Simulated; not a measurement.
Reactions of F2H2Sn (`[F][SnH2][F]`).

Gas-phase electronic energies from the program, PBE0-D4/def2-TZVP geometries. CCSD(T)/CBS is the MP2 limit (def2-TZVPP, def2-QZVPP) plus CCSD(T) − MP2 in def2-TZVPP, frozen cores. This one scheme is used for every species, atoms too. DFT in def2-TZVPP. No spin–orbit coupling; open shells (•) take unrestricted orbitals. Spin–orbit coupling would lower the free atoms: a little for F. def2 core potentials past Kr. For Br, Ga, I, Sn outer-core shells are correlated without core-valence functions, so the limit isn't a true one: a few kJ/mol of doubt a bond, and 10 to 20 or more in all where bonds break to atoms. Scalar relativity is left out up to krypton. Each species was taken in one conformer, which may not be the lowest.

```
                                                                reaction  CCSD/CBS(def2) (kJ/mol)  MP2/CBS(def2) (kJ/mol)  r2SCAN-D4 (kJ/mol)  CCSD(T)/CBS(def2) (kJ/mol)
             `[F][SnH2][F]` + `C[SiH2]CSS` → `C[SiH2][SnH2][F]` + `FCSS`                      114                     126                 106                         115
   `[F][SnH2][F]` + `C#[C][GaH][Cl]` → `C#[C][SnH2][F]` + `[F][GaH][Cl]`                       -6                      -6                  -5                          -5
           `[F][SnH2][F]` + `FC(F)(F)Br` → `[F][SnH2][C](F)(F)F` + `FBr`                      282                     297                 282                         280
                        `[F][SnH2][F]` + `[CH3]`• → `[F][SnH][F]`• + CH₄                     -135                    -147                -147                        -139
               `[F][SnH2][F]` + `C=CCCCl` → `C=C[CH2][SnH2][F]` + `FCCl`                      122                     125                 115                         121
                              `[F][SnH2][F]` + HI → `[F][SnH2][I]` + H–F                      -59                     -70                 -48                         -59
`[F][SnH2][F]` + `FC1=C(F)[SiH2]1` → `[F][SnH]([F])[F]` + `FC1=C[SiH2]1`                     -156                    -166                -143                        -156
                            `[F][SnH2][F]` + H₂S → `[F][SnH2][SH]` + H–F                       -7                     -15                  -2                          -9
                              `[F][SnH2][F]` + F• → `[F][SnH][F]`• + H–F                     -255                    -291                -270                        -263
                      `[F][SnH2][F]` + `[SiH3]`• → `[F][SnH][F]`• + SiH₄                      -73                     -74                 -80                         -74
```

Largest T1 diagnostic: 0.018, for `[F][SnH][F]`•.

Wall-clock times of runs on species here (2 to 13 atoms): PBE0-D4/def2-TZVPP single point (26 runs), 0.15 to 6 s each on 2 to 4 threads; r2SCAN-D4/def2-TZVPP single point (26 runs), 0.45 to 9 s each on 2 to 4 threads; CCSD(T)/def2-QZVPP single point (12 runs), 0.75 to 20 s each on 2 to 4 threads, plus one NVIDIA H100 GPU for 4 of the runs; PBE0-D4/def2-TZVP relaxation (25 runs), 0.6 to 80 s each on 2 to 4 threads, plus one NVIDIA H100 GPU for one of the runs; MP2/def2-QZVPP single point (14 runs), 4.3 to 42 s each on 2 to 4 threads, plus one NVIDIA H100 GPU for one of the runs; PBE0-D4/def2-TZVP vibrational analysis (24 runs), 1.2 s to 3.5 min each on 2 to 4 threads, plus one NVIDIA H100 GPU for one of the runs. They ran on various AMD EPYC and Arm Neoverse processors (where recorded). Some hosts and some GPUs were shared with other jobs. The program was a development build.
